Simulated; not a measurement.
All-electron atom: the curium ion Cm3+ in [Rn] 5f7 (the NIST ground configuration).

Calculated with a radial shooting solver on a logarithmic mesh with Libxc functionals: scalar-relativistic Kohn-Sham, PBEsol, spin-unpolarised, spherical densities, point nucleus.

Energy parts (eV):
| part | energy |
|---|---|
| total | -849452.93 |
| kinetic | 1020448.92 |
| electron-nucleus | -2167761.83 |
| Hartree | 311521.05 |
| exchange-correlation | -13661.06 |

Orbitals (lengths in bohr, moments of r in powers of bohr; r(90%) holds 90 % of the orbital's charge):
| orbital | occ. | eigenvalue (eV) | <r^2> | r(90%) |
|---|---|---|---|---|
| 1s | 2 | -128969.1 | 0.0002309 | 0.0238 |
| 2s | 2 | -24536.79 | 0.003432 | 0.0840 |
| 2p | 6 | -20045.78 | 0.003149 | 0.0830 |
| 3s | 2 | -6300.125 | 0.02201 | 0.204 |
| 3p | 6 | -5067.360 | 0.02405 | 0.215 |
| 3d | 10 | -4073.740 | 0.02010 | 0.203 |
| 4s | 2 | -1665.372 | 0.1006 | 0.427 |
| 4p | 6 | -1263.780 | 0.1190 | 0.467 |
| 4d | 10 | -886.0209 | 0.1291 | 0.495 |
| 4f | 14 | -494.3422 | 0.1250 | 0.505 |
| 5s | 2 | -398.2898 | 0.4194 | 0.863 |
| 5p | 6 | -271.3869 | 0.5378 | 0.984 |
| 5d | 10 | -145.0003 | 0.7350 | 1.17 |
| 6s | 2 | -80.1918 | 2.000 | 1.90 |
| 6p | 6 | -49.7150 | 3.049 | 2.37 |
| 5f | 7 | -30.7324 | 1.737 | 1.91 |

The highest occupied level is 5f at -30.732 eV. For comparison, the ionisation energy in NIST's Atomic Spectra Database is 37.7 eV (semi-empirical). In exact Kohn-Sham theory the highest level is minus the ionisation energy, but local and semilocal functionals leave it too shallow, through self-interaction and a potential that decays too fast; potentials with the right tail come closer. The density falls to 0.001 e/bohr^3 at r = 3.44 bohr.

Run on one thread of a shared host, so times are rough (Arm Neoverse N1): 0.25 s of CPU time, 0.25 s wall, 15 iterations on 2546 mesh points.

Beside tabulated values, note that spin-unpolarised runs miss the spin-polarisation part of the exchange energy of open shells, and scalar-relativistic runs lack spin-orbit coupling.
